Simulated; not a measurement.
All-electron atom: Cu V in [Ar] 3d7 (the NIST ground configuration). All-electron calculation, non-relativistic Kohn-Sham, Wu-Cohen GGA, spin-polarised, spherical densities, point nucleus; open shells are filled with parallel spins first. Program: a radial shooting solver on a logarithmic mesh with Libxc functionals.

X-ray form factor f0, the Fourier transform of the density (f0(0) = 25):

sin(theta)/lambda (1/angstrom),f0 (electrons)
0.05,24.800
0.1,24.217
0.15,23.300
0.2,22.121
0.25,20.762
0.3,19.304
0.4,16.372
0.5,13.734
0.6,11.576
0.8,8.694
1,7.149
1.25,6.064
1.5,5.257
2,3.804

Run time: the run behind this took 0.14 s (wall time) on one thread (processor not recorded).
